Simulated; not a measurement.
The numbers below are computed, except where a source is named.
Task: The nobelium ion No11+, configuration [Hg] 5f6 6p5 (not the ground configuration). Level of theory: scalar-relativistic Kohn-Sham, r2SCAN, spin-polarised, spherical densities, finite nucleus; open shells are filled with parallel spins first (spin-orbit coupling, left out, can overturn this in heavy ions); meta-GGA in the generalised Kohn-Sham scheme; Fermi nuclear charge, rms radius 5.9 fm (estimated from 0.836 A^(1/3) + 0.57 fm) (a radial shooting solver on a logarithmic mesh with Libxc functionals). Some entries of the table are withheld. Estimate them.

| orbital | occ. | eigenvalue (Ry) | r(max) (bohr) |
|---|---|---|---|
| 1s up | 1 | -11047.47 | 0.006631 |
| 1s down | 1 | -11047.46 | 0.006631 |
| 2s up | 1 | -2168.117 | 0.04083 |
| 2s down | 1 | -2168.114 | 0.04083 |
| 2p up | 3 | -1728.876 | 0.03612 |
| 2p down | 3 | -1728.868 | 0.03612 |
| 3s up | 1 | -577.8482 | 0.1165 |
| 3s down | 1 | -577.7057 | 0.1165 |
| 3p up | 3 | -458.3849 | 0.1220 |
| 3p down | 3 | -458.2306 | 0.1220 |
| 3d up | 5 | -370.7054 | 0.1005 |
| 3d down | 5 | -370.5848 | 0.1005 |
| 4s up | 1 | -167.7181 | 0.2583 |
| 4s down | 1 | -167.6499 | 0.2584 |
| 4p up | 3 | -128.7362 | 0.2811 |
| 4p down | 3 | -128.6943 | 0.2812 |
| 4d up | 5 | -95.15097 | 0.2835 |
| 4d down | 5 | -95.09432 | 0.2837 |
| 4f up | 7 | -61.74575 | 0.2421 |
| 4f down | 7 | -61.62419 | 0.2423 |
| 5s up | 1 | -50.83997 | 0.5241 |
| 5s down | 1 | -50.45004 | 0.5226 |
| 5p up | 3 | -38.21335 | 0.5866 |
| 5p down | 3 | -37.71040 | 0.5847 |
| 5d up | 5 | (1) | 0.6472 |
| 5d down | 5 | (2) | 0.6452 |
| 6s up | 1 | -18.27373 | 1.037 |
| 6s down | 1 | -17.83051 | 1.041 |
| 5f up | 6 | (3) | 0.7362 |
| 5f down | 0 | (4) | 0.7351 |
| 6p up | 3 | (5) | 1.196 |
| 6p down | 2 | (6) | 1.204 |

Result: 
(1) 5d up eigenvalue (Ry): -26.31864
(2) 5d down eigenvalue (Ry): -25.75524
(3) 5f up eigenvalue (Ry): -14.95430
(4) 5f down eigenvalue (Ry): -14.38755
(5) 6p up eigenvalue (Ry): -14.35160
(6) 6p down eigenvalue (Ry): -14.00919

The calculation behind this took 0.27 s (wall time) on one thread (processor not recorded).
